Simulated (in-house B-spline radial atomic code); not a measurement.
Ionisation energies with and without relativity, with size and susceptibility from the Dirac run. Dirac energy differences include first-order Breit, QED and recoil terms. NIST's values go from ground level to ground level; the uncertainty of those that are theory runs from under 0.1 % in few-electron ions to several per cent in heavy many-electron ones. Computed with an all-electron radial atomic-structure program (B-spline basis): non-relativistic Hartree-Fock and Dirac-Hartree-Fock, averages of the configuration (point nuclei without relativity, finite nuclei with it).

For ions that NIST doesn't list, the configuration is carried over from the isoelectronic series.

```json
{"ion": "F2+", "configuration": "[He] 2s2 2p3", "configuration after": "[He] 2s2 2p2", "ionisation non-relativistic (eV)": "59.30", "ionisation Dirac Breit and QED (eV)": "59.29", "tabulated value (eV)": "62.70798", "tabulated kind": "semi-empirical", "radius at density 0.001 (bohr)": "2.442", "diamagnetic susceptibility (10⁻⁶ cm³/mol)": "-4.001"}
{"ion": "At2+", "configuration": "[Xe] 4f14 5d10 6s2 6p3", "configuration after": "[Xe] 4f14 5d10 6s2 6p2", "ionisation non-relativistic (eV)": "26.46", "ionisation Dirac Breit and QED (eV)": "27.08", "tabulated value (eV)": "26.58", "tabulated kind": "semi-empirical", "radius at density 0.001 (bohr)": "4.059", "diamagnetic susceptibility (10⁻⁶ cm³/mol)": "-43.429"}
{"ion": "Lr2+", "configuration": "[Rn] 5f14 7s1", "configuration after": "[Rn] 5f14", "ionisation non-relativistic (eV)": "17.36", "ionisation Dirac Breit and QED (eV)": "20.58", "tabulated value (eV)": "21.8", "tabulated kind": "tabulated theory", "radius at density 0.001 (bohr)": "4.098", "diamagnetic susceptibility (10⁻⁶ cm³/mol)": "-45.374"}
{"ion": "Db2+", "configuration": "[Rn] 5f14 6d2 7s1", "configuration after": "[Rn] 5f14 6d2", "ionisation non-relativistic (eV)": "?", "ionisation Dirac Breit and QED (eV)": "?", "tabulated value (eV)": "?", "tabulated kind": "tabulated theory", "radius at density 0.001 (bohr)": "?", "diamagnetic susceptibility (10⁻⁶ cm³/mol)": "?"}
{"ion": "Sg2+", "configuration": "[Rn] 5f14 6d3 7s1", "configuration after": "[Rn] 5f14 6d3", "ionisation non-relativistic (eV)": "?", "ionisation Dirac Breit and QED (eV)": "?", "tabulated value (eV)": "?", "tabulated kind": "semi-empirical", "radius at density 0.001 (bohr)": "?", "diamagnetic susceptibility (10⁻⁶ cm³/mol)": "?"}
{"ion": "Hs2+", "configuration": "[Rn] 5f14 6d5 7s1", "configuration after": "[Rn] 5f14 6d4 7s1", "ionisation non-relativistic (eV)": "-", "ionisation Dirac Breit and QED (eV)": "26.97", "tabulated value (eV)": "29.3", "tabulated kind": "semi-empirical", "radius at density 0.001 (bohr)": "4.009", "diamagnetic susceptibility (10⁻⁶ cm³/mol)": "-48.974"}
{"ion": "Fl2+", "configuration": "[Rn] 5f14 6d10 7s2", "configuration after": "[Rn] 5f14 6d10 7s1", "ionisation non-relativistic (eV)": "23.68", "ionisation Dirac Breit and QED (eV)": "33.60", "tabulated value (eV)": "-", "tabulated kind": "-", "radius at density 0.001 (bohr)": "3.719", "diamagnetic susceptibility (10⁻⁶ cm³/mol)": "-49.193"}
```

(1) Fill in the row of Db2+.

(2) Fill in the row of Sg2+.

## Answers

(1) ionisation non-relativistic (eV): 18.62; ionisation Dirac Breit and QED (eV): 22.94; tabulated value (eV): 23.1; radius at density 0.001 (bohr): 4.152; diamagnetic susceptibility (10⁻⁶ cm³/mol): -47.849.

(2) ionisation non-relativistic (eV): 19.17; ionisation Dirac Breit and QED (eV): 24.07; tabulated value (eV): 25.8; radius at density 0.001 (bohr): 4.115; diamagnetic susceptibility (10⁻⁶ cm³/mol): -48.452.

Time and hardware: 27 timed runs behind this took 0.03 to 2.4 s of wall time each (median 0.81 s), on one thread (processor not recorded).
